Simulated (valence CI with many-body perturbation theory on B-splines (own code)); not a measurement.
Values are calculated unless marked as measured or tabulated.
Run record, Ra XXIV

The program does CI of the valence electrons with many-body perturbation theory for a frozen closed Dirac-Fock core.

Command, and the settings that its task file holds:

```sh
python run_cv.py task.json out
```

```
atom Ra  Z=88  mass_number=226  rms_radius_fm=5.7211
core [Kr] 4d10 4f14 5s1
valence 5s2 5p3
avg = 1
basis = S
breit = 1
cap = 10000
capref = 1200
cscale = 1
de = 0.0
dress = 0
eps = 2e-08
extrap = 1
h = 0.27
hh = 1
l2 = 3
lcore = 6
maxit = 60
n2 = 5
natural = 1
nlev = 20
nno = [3, 3, 3, 2, 1]
nroot = 26
nsp = [3, 3, 2, 1, 0]
pt2 = 1
qed = 1
rpa = 1
s1 = 1
s2 = 1
s3 = 1
screen = 1
tol = 2e-05
whole = 1
```

**Question.** What became of the run, and why?

**Answer.** It gave no result: the perturbation theory needs a core of closed shells. The program said: "the core must hold closed shells only".
